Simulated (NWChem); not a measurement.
|  | SMILES | formula | geometry optimised at |
|---|---|---|---|
| A | F[C]F | CF2, singlet | PBE0/def2-SVP |
| B | [F][Ge][F] | GeF2, singlet | PBE0/def2-SVP |
| C | [Br][AlH][F] | AlHBrF | B3LYP/6-31G* (spherical d) |
| D | [Br][AlH][Cl] | AlHBrCl | B3LYP/6-31G* (spherical d) |

### Question
Rank by vertical ionisation energy (ΔSCF), lowest first, as NWChem gives it at PBE0/def2-SVP.

### Answer
D (11.09 eV), C (11.32 eV), B (11.54 eV), A (11.82 eV)
